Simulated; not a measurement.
Valence configurations of the curium ion Cm+ (all share [Rn]). Method: scalar-relativistic Kohn-Sham, r2SCAN, spin-polarised, spherical densities, finite nucleus; open shells are filled with parallel spins first (spin-orbit coupling, left out, can overturn this in heavy ions); meta-GGA in the generalised Kohn-Sham scheme; Fermi nuclear charge, rms radius 5.8153 fm; computed with a radial shooting solver on a logarithmic mesh with Libxc functionals. Energies are relative to 5f7 7s2; eigenvalues in eV for spin up.

| valence | E (eV) | moment (Bohr magnetons) | e(5f) | e(6d) | e(7p) | e(7s) |
|---|---|---|---|---|---|---|
| 5f7 7s2 | 0.000 | 7 | -16.633 | - | - | -10.781 |
| 5f6 6d1 7s2 | 8.869 | 7 | -20.679 | -10.599 | - | -11.628 |
| 5f6 7s2 7p1 | 13.459 | 7 | -23.823 | - | -7.712 | -13.189 |
| 5f6.5 7s2 7p0.5 | 6.068 | 7 | -20.215 | - | -6.860 | -12.014 |
| 5f8.5 7p0.5 | 3.847 | 6 | -9.225 | - | -5.233 | - |
| 5f7 7s1 7p1 | 3.210 | 9 | -17.915 | - | -7.127 | -12.109 |
| 5f7 7s1.5 7p0.5 | 1.921 | 8 | -17.342 | - | -6.608 | -11.520 |
| 5f7 6d1 7s1 | 0.227 | 9 | -14.971 | -8.481 | - | -10.602 |
| 5f8 7s1 | 0.170 | 7 | -10.882 | - | - | -9.656 |
| 5f5.5 7s2 7p1.5 | 22.262 | 7 | -27.463 | - | -8.474 | -14.311 |

NIST lists [Rn] 5f7 7s2 as the ground configuration; this level of theory agrees among the configurations tried. The energies are those of spherical high-spin densities, not of single terms.

Timing: 10 timed runs behind this needed 0.3 to 0.35 s of wall time each (median 0.31 s), on one thread (processor not recorded).
